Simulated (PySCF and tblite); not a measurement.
Values are calculated unless marked as measured or tabulated.
C5H3FN2O, numbered as in [O:1]=[CH:2][c:3]1[cH:4][n:5][cH:6][n:7][c:8]1[F:9].

Conformers came from 60 starts (ETKDG and KDG, MMFF94s, GFN2-xTB); geometries are GFN2-xTB. Energies: PBE0-D3(BJ)/def2-SVP (IEF-PCM, dichloromethane), with GFN2-xTB thermal terms (modes under about 100 cm⁻¹ blended into free rotors). Symmetry numbers and mirror images are counted. Conformers within 2.5 kcal/mol (GFN2-xTB free energy) were kept, 2 at most. Couplings: B3LYP/6-31G* with pcJ-1 on H, F (gas phase; spin-dipole term only for pairs with B, N, F, Si or P). H–H couplings come out 0.1 to 0.9 Hz lower than with pcJ-1 on all atoms. Codes: tblite and PySCF.

Torsions listed: O1–C2–C3–C4.

| conformer | shape | weight % |
| --- | --- | --- |
| 1 | 0° | 80.9 |
| 2 | 180° | 19.1 |

Give the couplings in each conformer and the averages at 298.15 K (pairs that fast motion interchanges averaged).


| coupling | pairs | 1 | 2 | average (Hz) |
| --- | --- | --- | --- | --- |


Conformer gaps in def2-SVP on xTB geometries can be 2 kcal/mol too large for S=O, P=O and other polar bonds.

Cost: the run behind this (12 atoms in its input) needed 94 s (wall time) on one thread of Intel Xeon Platinum 8488C. The host was shared, so the time is rough.
